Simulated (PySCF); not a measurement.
Job file and geometry (Å, from GFN2-xTB) of an NMR shielding run on SMILES CO[SiH2]C(Br)=C=O, C3H5BrO2Si, PySCF 2.14.0, density-fitted response routines, GIAO PBE0/pcSseg-1 NMR shielding, non-relativistic, gas phase; density fitting, a coarse starting grid and PySCF grid level 2 are the driver's defaults:

```
$ OMP_NUM_THREADS=1 python probes_run.py task.json out

{"job": {"kind": "nmr", "xc": "PBE0", "basis": "pcSseg-1"}, "charge": 0, "multiplicity": 1}
C      2.026394    -0.550498    -0.468383
O      0.654300    -0.307966    -0.373029
Si    -0.137585     0.540857     0.745742
C     -1.911670     0.333217     0.161172
Br    -3.195046     1.235542     1.243999
C     -2.283730    -0.354009    -0.865766
O     -2.521628    -0.992794    -1.806107
H      2.593661     0.378006    -0.385051
H      2.348439    -1.229673     0.323228
H      2.219735    -1.008302    -1.438343
H     -0.005509    -0.007758     2.097672
H      0.213837     1.962691     0.738839
```

Problem. Write the output of this run.

Solution. 
```
coarse grid: 52008 points
cycle   1  E = -3130.2344836186  dE = -1.111e-01  |g| = 1.109e+00  |ddm| = 3.461e+00
cycle   2  E = -3129.8048902545  dE =  4.296e-01  |g| = 1.781e+00  |ddm| = 1.938e+00
cycle   3  E = -3130.3441045838  dE = -5.392e-01  |g| = 4.393e-01  |ddm| = 1.592e+00
cycle   4  E = -3130.3752878120  dE = -3.118e-02  |g| = 1.804e-01  |ddm| = 3.871e-01
cycle   5  E = -3130.3816747805  dE = -6.387e-03  |g| = 3.281e-02  |ddm| = 1.581e-01
cycle   6  E = -3130.3818483956  dE = -1.736e-04  |g| = 7.177e-03  |ddm| = 2.784e-02
cycle   7  E = -3130.3818545965  dE = -6.201e-06  |g| = 3.060e-03  |ddm| = 6.385e-03
final grid: 107904 points
cycle   8  E = -3130.3818871517  dE =  3.969e-06  |g| = 5.105e-03  |ddm| = 6.843e-03
cycle   9  E = -3130.3818736825  dE =  1.347e-05  |g| = 9.071e-03  |ddm| = 1.148e-02
cycle  10  E = -3130.3818930478  dE = -1.937e-05  |g| = 1.376e-03  |ddm| = 7.605e-03
cycle  11  E = -3130.3818933921  dE = -3.443e-07  |g| = 6.371e-05  |ddm| = 8.463e-04
cycle  12  E = -3130.3818933930  dE = -8.731e-10  |g| = 1.339e-05  |ddm| = 6.636e-05
converged SCF energy = -3130.3818933930

GIAO shielding tensors (ppm)
atom      isotropic    diamagn.    paramagn.     s11        s22        s33       span
  0 C      133.230     241.829    -108.600    105.675    107.675    186.340     80.666
  1 O      336.685     400.177     -63.492    303.451    343.881    362.724     59.273
  2 Si     374.230     880.447    -506.217    326.879    363.753    432.058    105.179
  3 C      165.690     261.428     -95.738    131.071    168.277    197.722     66.652
  4 Br    2446.752    3117.358    -670.606   2135.492   2196.059   3008.705    873.213
  5 C       -3.071     260.712    -263.783   -101.360    -62.445    154.590    255.951
  6 O      -29.172     401.381    -430.553   -215.059      2.563    124.980    340.039
  7 H       27.952      28.467      -0.515     23.674     25.540     34.642     10.968
  8 H       27.816      28.452      -0.636     23.497     25.399     34.553     11.056
  9 H       27.628      28.379      -0.752     23.065     25.414     34.404     11.339
 10 H       26.596      29.387      -2.792     22.901     25.794     31.092      8.192
 11 H       26.605      29.392      -2.788     22.964     25.744     31.106      8.142
```

Relativistic effects, spin–orbit coupling among them, are left out; they matter for Br and for the light atoms bonded to it.

Size and cost of the density-fitted run: 175 basis functions, 65 s wall time on 1 thread of an Arm Neoverse N1, shared host; peak memory 0.79 GiB.
